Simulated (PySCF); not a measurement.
Values are calculated unless marked as measured or tabulated.
## GeF4

The system: GeF4, a small molecule; neutral, singlet. The structure was relaxed in the gas phase by PBE0-D3(BJ)/def2-SVP. No frequency run checks that it is a minimum.

SMILES: [F][Ge]([F])([F])[F]

```xyz
5

Ge   -0.065   -0.001    0.034
F     1.308   -0.990   -0.116
F     0.404    1.629   -0.032
F    -1.142   -0.336   -1.235
F    -0.825   -0.307    1.521
```
Atoms count from 1 in this order.

Shieldings: GIAO PBE0/pcSseg-2.  Core levels by delta-SCF with SCAN, pcX-2 on the ionised atom and pcseg-1 elsewhere, spin-free X2C; from the vacuum level, for chosen atoms.

Question: Give the NMR and core-level values of the distinct atoms.

Answer: 
```
      atoms  bonded to  σ (ppm)  δ (ppm)  core level (eV)
        Ge1        4 F   1487.1        -                -
F2 F3 F4 F5       1 Ge    349.3        -        1s 693.76
```

Values are those of this one static structure; atoms that internal rotation interchanges would show their mean in an NMR spectrum.

Question: By CAM-B3LYP/def2-SVPD (TDDFT singlets, Tamm-Dancoff triplets), where does absorption start?

Answer: The first singlet with intensity lies at 9.70 eV (f 0.149); what lies below it is dark. The lowest singlet lies at 8.96 eV (f 0.000), the strongest of the first 6 at 9.70 eV (f 0.149), the lowest triplet at 8.48 eV.

Shieldings and excitations lack spin-orbit coupling, which matters at and next to atoms heavier than Zn.

The 3 runs behind this took 100 s in all, one thread each of Arm Neoverse N1 on a shared host, launched as `OMP_NUM_THREADS=1 python cluster_run.py task.json out`.
